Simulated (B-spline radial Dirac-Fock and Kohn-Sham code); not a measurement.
# Auger decay of the 4s hole in Fm³⁺

System: fermium as Fm³⁺, [Rn] 5f11, inside a Watson sphere of charge -3 and radius 2.2 Å (a model of the Madelung potential; inside it an electron's potential energy is raised by 19.6 eV).

Input of the calculation (task.json; shells as n, l, electrons):

```json
{"items": [{
  "Z": 100,
  "q": 3,
  "cfg": [[1, 0, 2], [2, 0, 2], [2, 1, 6], [3, 0, 2], [3, 1, 6], [3, 2, 10], [4, 0, 2], [4, 1, 6], [4, 2, 10], [4, 3, 14], [5, 0, 2], [5, 1, 6], [5, 2, 10], [5, 3, 11], [6, 0, 2], [6, 1, 6]],
  "A": 257,
  "rrms": 5.8852,
  "watson": [-3, 2.2],
  "do": ["binding", "quiet", "decay"],
  "holes": ["K", "L1", "L2", "L3", "M1", "M2", "M3", "M4", "M5", "N1", "N2", "N3", "N4", "N5", "N6", "N7"]
}]}
```

Run with: `python xray_run.py task.json out`

The computed values come from a radial B-spline solver: independent-particle rates on relativistic LDA orbitals of the hole state (multipoles up to L = 3, Coulomb Auger matrix elements, transition energies from Dirac-Fock). Kinetic energies are configuration averages from the vacuum level; the two-hole energies are estimated from single-hole states.

| transition | kinetic energy (eV) | width (meV) | share (%) |
| --- | --- | --- | --- |
| N1-N2O4 | 5.06 | 1410 | 8.7 |
| N1-N2O5 | 19.55 | 2290 | 14.1 |
| N1-N3O1 | 72.37 | 774 | 4.8 |
| N1-N3O2 | 156.3 | 971 | 6.0 |
| N1-N2O6 | 158.9 | 867 | 5.4 |
| N1-N2O7 | 161.1 | 947 | 5.8 |
| N1-N3O3 | 254.6 | 713 | 4.4 |
| N1-N3O4 | 379.8 | 587 | 3.6 |
| N1-N3O5 | 394.8 | 725 | 4.5 |
| N1-N7O1 | – | 531 | 3.3 |

A dash stands for an energy that rests on an unreliable hole state.

Coster-Kronig rates are the weakest part of this model and often come out 1.5 to 2.5 times too large. Channels within a few eV of threshold rest on estimated energies and may be closed in reality. The listed channels hold 61 % of the non-radiative rate. Summed by principal shells, of 16.2 eV in all: NNO 80.7 %, NNP 8.6 %, NNN 7.0 %, NOO 3.2 %, NOP 0.6 %.
